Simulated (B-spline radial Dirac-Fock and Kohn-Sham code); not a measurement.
3d5/2 emission of Es⁺

System: Es⁺, configuration [Rn] 5f11 6d1 (an excited configuration).

Calculated with a radial finite-basis atomic code, using independent-particle radiative and Coulomb Auger rates from relativistic LDA hole-state orbitals, with Dirac-Fock energies.

| line | multipole | energy (eV) | width (meV) | share (%) |
| --- | --- | --- | --- | --- |
| M5-N3 | E1 | 3030.7 | 6.88 | 2.52 |
| M5-N6 | E1 | – | 11.9 | 4.34 |
| M5-N7 | E1 | – | 232 | 85.1 |
| M5-O3 | E1 | 4102.2 | 1.69 | 0.617 |
| M5-P3 | E1 | 4349.4 | 0.245 | 0.0897 |
| M5-O6 | E1 | 4366.7 | 0.986 | 0.361 |
| M5-O7 | E1 | 4368.7 | 19.0 | 6.95 |

The listed lines hold 100.0 % of the radiative rate. A dash stands for an energy that rests on an unreliable hole state. The radiative width is 0.273 eV in the length form and 0.274 eV in the velocity form; the two differ because the transition energies are not eigenvalue differences of the potential that gave the orbitals.
